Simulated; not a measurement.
The gradient vanishes at this geometry of [SiH2Cl2]+.

```xyz
5

Si     0.0493    -0.0133     0.2264
Cl     1.7503     0.9499     0.0381
Cl    -1.6381     0.8878    -0.3404
H     -0.0709    -1.0189     1.2857
H     -0.0906    -0.8055    -1.2097
```
Charge +1, spin multiplicity 2.

**Question.** A frequency calculation with r2SCAN0/def2-TZVP, unrestricted follows. What does it show?

**Answer.** Minimum. Harmonic wavenumbers (cm⁻¹): 170, 194, 356, 486, 592, 693, 766, 1320, 2316. At this point <S²> = 0.76.
